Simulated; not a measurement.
Question: All-electron atom: the actinium ion Ac2+ in [Rn] 6d1 (not the ground configuration). All-electron calculation, Dirac Kohn-Sham, LDA (Slater exchange, Perdew-Zunger correlation), spin-unpolarised, spherical densities, finite nucleus; open shells fill j = l - 1/2 first; Fermi nuclear charge, rms radius 5.6697 fm. Program: a radial shooting solver on a logarithmic mesh with Libxc functionals.

Spin-orbit splittings of the eigenvalues, e(l+1/2) - e(l-1/2), with zeta = 2 splitting/(2l+1) and mean radii in bohr:

| shell | occ. | splitting (eV) | zeta (eV) | <r> j=l-1/2 | <r> j=l+1/2 |
|---|---|---|---|---|---|
| 2p | 6 | 3246 | 2164 | 0.04834 | 0.05816 |
| 3p | 6 | 741.0 | 494.0 | 0.1456 | 0.1633 |
| 3d | 10 | 153.0 | 61.22 | 0.1411 | 0.1464 |
| 4p | 6 | 190.1 | 126.7 | 0.3367 | 0.3727 |
| 4d | 10 | 35.26 | 14.10 | 0.3711 | 0.3822 |
| 4f | 14 | 8.882 | 2.538 | 0.3761 | 0.3817 |
| 5p | 6 | 42.94 | 28.63 | 0.7473 | 0.8281 |
| 5d | 10 | 6.209 | 2.484 | 0.9449 | 0.9747 |
| 6p | 6 | ? | ? | 1.796 | 2.024 |
| 6d | 1 | 0.5480 | 0.2192 | 2.899 | 2.998 |

Estimate the 6p splitting.

Answer: 6.891 eV (zeta = 4.594 eV).

Cost: the calculation behind this needed 0.24 s of wall time on one thread (processor not recorded).
